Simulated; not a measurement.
Minus the highest occupied eigenvalue as an estimate of the ionisation energy, Xe20+ to Xe39+. The LB94 potential has the -1/r tail that LDA and GGA lack but no energy functional. Calculated with a radial shooting solver on a logarithmic mesh with Libxc functionals: non-relativistic Kohn-Sham, LB94 model potential, spin-polarised, spherical densities, point nucleus; open shells are filled with parallel spins first (spin-orbit coupling, left out, can overturn this in heavy ions); relativity is left out, which matters for an element this heavy.

| species | configuration | HOMO | -e(HOMO) (eV) | <r> (bohr) | IE, NIST (eV) | kind |
|---|---|---|---|---|---|---|
| Xe20+ | [Ar] 3d10 4s2 4p4 | 4p down | 615.07 | 0.681 | 616 | theory |
| Xe21+ | [Ar] 3d10 4s2 4p3 | 4p up | 651.75 | 0.677 | 650 | theory |
| Xe22+ | [Ar] 3d10 4s2 4p2 | 4p up | 685.89 | 0.669 | 700 | theory |
| Xe23+ | [Ar] 3d10 4s2 4p1 | 4p up | 720.56 | 0.661 | 736 | theory |
| Xe24+ | [Ar] 3d10 4s2 | 4s | 804.17 | 0.648 | 818 | theory |
| Xe25+ | [Ar] 3d10 4s1 | 4s up | 841.00 | 0.642 | 857.0 | semi-emp. |
| Xe26+ | [Ar] 3d10 | 3d | 1491.4 | 0.273 | 1493 | theory |
| Xe27+ | [Ar] 3d9 | 3d down | 1571.1 | 0.270 | 1571 | theory |
| Xe28+ | [Ar] 3d8 | 3d down | 1652.2 | 0.266 | 1653 | theory |
| Xe29+ | [Ar] 3d7 | 3d down | 1734.6 | 0.263 | 1742 | theory |
| Xe30+ | [Ar] 3d6 | 3d down | 1818.1 | 0.260 | 1826 | theory |
| Xe31+ | [Ar] 3d5 | 3d up | 1921.2 | 0.257 | 1919 | theory |
| Xe32+ | [Ar] 3d4 | 3d up | 2008.9 | 0.254 | 2023 | theory |
| Xe33+ | [Ar] 3d3 | 3d up | 2098.0 | 0.251 | 2113 | theory |
| Xe34+ | [Ar] 3d2 | 3d up | 2188.2 | 0.248 | 2209 | theory |
| Xe35+ | [Ar] 3d1 | 3d up | 2279.6 | 0.245 | 2300 | theory |
| Xe36+ | [Ar] | 3p | 2534.0 | 0.279 | 2556 | theory |
| Xe37+ | [Ne] 3s2 3p5 | 3p down | 2615.5 | 0.277 | 2637 | theory |
| Xe38+ | [Ne] 3s2 3p4 | 3p down | 2697.5 | 0.275 | 2726 | theory |
| Xe39+ | [Ne] 3s2 3p3 | 3p up | 2793.4 | 0.273 | 2811 | theory |

Reference values: NIST Atomic Spectra Database (exp. = measured, semi-emp. = semi-empirical, theory = theoretical value adopted there). Relativity is left out here, which matters for elements this heavy. Open shells are spherical and high-spin; term and fine-structure splittings are not resolved. For the highly charged ions the gap to NIST does not measure LB94 alone. Relativity, which these runs lack, binds the s electron of Xe25+ more strongly by about 9.2 eV (Dirac minus Schroedinger energy of a one-electron ion with the same level; inner penetration adds to it), while NIST minus -e(HOMO) is 15.997 eV. Steps in the NIST column where removal passes from j = l + 1/2 to j = l - 1/2 have no counterpart in these runs.

Cost: 20 timed runs behind this took 0.09 to 0.16 s of wall time each (median 0.11 s), on one thread (processor not recorded).
